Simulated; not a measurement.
Gas-phase electronic energies from the program, PBE0-D4/def2-TZVP geometries. CBS: MP2 limit from def2 TZ/QZ plus the TZ coupled-cluster correction, frozen cores. DFT in def2-TZVPP. B3LYP here is the variant with VWN-RPA as its local correlation; programs differ in this. Elements past krypton have def2 core potentials. For I outer-core shells are correlated without core-valence functions, which leaves a few kJ/mol of doubt a bond. One conformer a species, not always the lowest.

Consider the formal exchange of groups at a B–C bond: `CCB(C)O` + `I[SiH2]C1=NC1` → `CB(O)[SiH2]I` + `CCC1=NC1`.

```json
{"level": "PBE-D4", "ΔE (kJ/mol)": "26.9", "difference from CCSD(T)/CBS": "-13.0"}
{"level": "r2SCAN-D4", "ΔE (kJ/mol)": "35.7", "difference from CCSD(T)/CBS": "-4.2"}
{"level": "PBE0-D4", "ΔE (kJ/mol)": "29.1", "difference from CCSD(T)/CBS": "-10.8"}
{"level": "B3LYP-D4", "ΔE (kJ/mol)": "34.4", "difference from CCSD(T)/CBS": "-5.5"}
{"level": "ωB97X-V", "ΔE (kJ/mol)": "34.1", "difference from CCSD(T)/CBS": "-5.8"}
{"level": "ωB97M-V", "ΔE (kJ/mol)": "40.2", "difference from CCSD(T)/CBS": "0.3"}
{"level": "B2PLYP", "ΔE (kJ/mol)": "38.2", "difference from CCSD(T)/CBS": "-1.7"}
{"level": "PBE", "ΔE (kJ/mol)": "27.1", "difference from CCSD(T)/CBS": "-12.8"}
{"level": "r2SCAN", "ΔE (kJ/mol)": "35.8", "difference from CCSD(T)/CBS": "-4.1"}
{"level": "PBE0", "ΔE (kJ/mol)": "29.4", "difference from CCSD(T)/CBS": "-10.5"}
{"level": "B3LYP", "ΔE (kJ/mol)": "34.6", "difference from CCSD(T)/CBS": "-5.3"}
{"level": "HF/def2-TZVPP", "ΔE (kJ/mol)": "35.5", "difference from CCSD(T)/CBS": "-4.4"}
{"level": "MP2/def2-TZVPP", "ΔE (kJ/mol)": "43.1", "difference from CCSD(T)/CBS": "3.2"}
{"level": "SCS-MP2/def2-TZVPP", "ΔE (kJ/mol)": "41.8", "difference from CCSD(T)/CBS": "1.9"}
{"level": "CCSD/def2-TZVPP", "ΔE (kJ/mol)": "38.8", "difference from CCSD(T)/CBS": "-1.1"}
{"level": "CCSD(T)/def2-TZVPP", "ΔE (kJ/mol)": "38.7", "difference from CCSD(T)/CBS": "-1.2"}
{"level": "HF/def2-QZVPP", "ΔE (kJ/mol)": "36.1", "difference from CCSD(T)/CBS": "-3.8"}
{"level": "MP2/def2-QZVPP", "ΔE (kJ/mol)": "44.0", "difference from CCSD(T)/CBS": "4.1"}
{"level": "SCS-MP2/def2-QZVPP", "ΔE (kJ/mol)": "42.8", "difference from CCSD(T)/CBS": "2.9"}
{"level": "HF/CBS(def2)", "ΔE (kJ/mol)": "36.2", "difference from CCSD(T)/CBS": "-3.7"}
{"level": "MP2/CBS(def2)", "ΔE (kJ/mol)": "44.3", "difference from CCSD(T)/CBS": "4.4"}
{"level": "CCSD/CBS(def2)", "ΔE (kJ/mol)": "40.0", "difference from CCSD(T)/CBS": "0.1"}
{"level": "CCSD(T)/CBS", "ΔE (kJ/mol)": "39.9", "difference from CCSD(T)/CBS": "0"}
```

Largest T1 diagnostic among the species: 0.011.

In def2-TZVPP, CCSD(T) changes the Hartree–Fock value by +3.2 kJ/mol (the triples alone add −0.1 kJ/mol) and MP2 changes it by +7.6 kJ/mol.

CCSD(T)/CBS has its own doubt, a few kJ/mol and more with outer-core shells, so smaller differences from it don't rank the levels.

Wall times of runs on species here (9 to 14 atoms): PBE-D4/def2-TZVPP single point (4 runs), 1.6 to 3 s each; B3LYP-D4/def2-TZVPP single point (4 runs), 3 to 5.5 s each; wB97X-V/def2-TZVPP single point (4 runs), 4.5 to 9 s each; wB97M-V/def2-TZVPP single point (4 runs), 6.5 to 14 s each; PBE0-D4/def2-TZVP relaxation (4 runs), 23 to 38 s each; CCSD(T)/def2-TZVPP single point (4 runs), 48 s to 4.1 min each. They ran on 4 threads of various Arm Neoverse and Intel Xeon processors. The hosts were shared with other jobs. The program was a development build.
